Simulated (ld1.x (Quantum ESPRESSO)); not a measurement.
# neon: RRKJ pseudisation with BLYP, scalar-relativistic reference atom.

ld1.x (Quantum ESPRESSO) 7.5 was run on this input:

```
&input
   title='Ne', zed=10., rel=1, dft='BLYP', iswitch=3,
   config='[He] 2s2 2p6',
   nld=2, rlderiv=1.55, eminld=-5.0, emaxld=5.0, deld=0.02
 /
 &inputp
   pseudotype=2, tm=.false., rho0=0.01, lloc=0,
   nlcc=.true., new_core_ps=.true., rcore=0.40,
   file_pseudopw='Ne.UPF', file_wfcaegen='ae.wfc', file_wfcncgen='nc.wfc', file_beta='beta', file_chi='chi'
 /
2
2P  2  1   6.00   0.00  1.40  1.40  0.0
2S  1  0   2.00   0.00  0.45  0.45  0.0
 &test
   configts(1)='2s2 2p6'
 /
```

Command:

```bash
ld1.x < Ne.in > Ne.out
```

The program printed (shortened: banner, matrices, multipoles, cross overlaps and the repeated all-electron block are left out):

```
Program LD1 v.7.5
     --------------------------- All-electron run ----------------------------

     Ne
     scalar relativistic calculation

     atomic number is 10.00
     dft =BLYP   lsd =0 sic =0 latt =0  beta=0.20 tr2=1.0E-14
     Exchange-correlation= BLYP
                           (   1   3   1   3   0   0   0)
     mesh =1113 r(mesh) =  99.22747 a.u. xmin = -7.00 dx = 0.01250
     1 Ry =  13.60569312 eV, c = 137.03599908

     n l     nl                  e(Ry)          e(Ha)          e(eV)
     1 0     1S 1( 2.00)       -61.1336       -30.5668      -831.7643
     2 0     2S 1( 2.00)        -2.6670        -1.3335       -36.2861
     2 1     2P 1( 6.00)        -0.9818        -0.4909       -13.3579

     final scf error:  5.3E-15 reached in  27 iterations

     Etot =    -258.241479 Ry,    -129.120740 Ha,   -3513.554320 eV

     Ekin =     258.215442 Ry,     129.107721 Ha,    3513.200070 eV
     Encl =    -623.283886 Ry,    -311.641943 Ha,   -8480.209287 eV
     Eh   =     131.825843 Ry,      65.912921 Ha,    1793.581960 eV
     Exc  =     -24.998878 Ry,     -12.499439 Ha,    -340.127063 eV

     normalization and overlap integrals

     s(1S/1S) =  1.000000  <r> =   0.1579  <r2> =    0.0337  r(max) =   0.1025
     s(2S/2S) =  1.000000  <r> =   0.8977  <r2> =    0.9855  r(max) =   0.6770
     s(2P/2P) =  1.000000  <r> =   0.9829  <r2> =    1.3060  r(max) =   0.6203

     ------------------------ End of All-electron run ------------------------

     --------------------- Generating NC pseudopotential ---------------------

      Generating local pot.: lloc=0, matching radius rcloc =   0.4500

      Computing core charge for nlcc:

       r > 0.40 : true rho core
      Core charge pseudized with two Bessel functions
      Integrated core pseudo-charge :   0.66

      Wfc   2P  rcut= 1.415  Estimated cut-off energy=       89.15 Ry
      This function has    0 nodes for 0 < r <    1.415

     ------------------- End of pseudopotential generation -------------------

     Computing logarithmic derivative in   1.55455
     Computing logarithmic derivative in   1.55455
     Computing the partial wave expansion
       no projector for channel:   0
     R is outside the sphere for l=    1 j= 0.00

     ---------------------- Testing the pseudopotential ----------------------

     Ne
     scalar relativistic calculation

     atomic number is 10.00   valence charge is  8.00
     dft =BLYP   lsd =0 sic =0 latt =0  beta=0.20 tr2=1.0E-14
     mesh =1113 r(mesh) =  99.22747 xmin = -7.00 dx = 0.01250

     n l     nl             e AE (Ry)        e PS (Ry)    De AE-PS (Ry)
     1 0     2S   1( 2.00)       -2.66698       -2.66689       -0.00009
     2 1     2P   1( 6.00)       -0.98179       -0.98179        0.00000

     eps = 8.5E-15  iter = 27

     Etot =    -258.241479 Ry,    -129.120740 Ha,   -3513.554320 eV
     Etotps =   -69.773646 Ry,     -34.886823 Ha,    -949.318815 eV

     Ekin =      44.844886 Ry,      22.422443 Ha,     610.145754 eV
     Encl =    -144.523479 Ry,     -72.261739 Ha,   -1966.342103 eV
     Ehrt =      60.026528 Ry,      30.013264 Ha,     816.702517 eV
     Ecxc =     -13.763038 Ry,      -6.881519 Ha,    -187.255673 eV
     (Ecc =      -1.808563 Ry,      -0.904281 Ha,     -24.606750 eV)
     Epseu=     -16.358543 Ry,      -8.179271 Ha,    -222.569309 eV

     ---------------------- End of pseudopotential test ----------------------
```

Generation and configuration tests took about 1.9 s on one core of a shared server CPU.
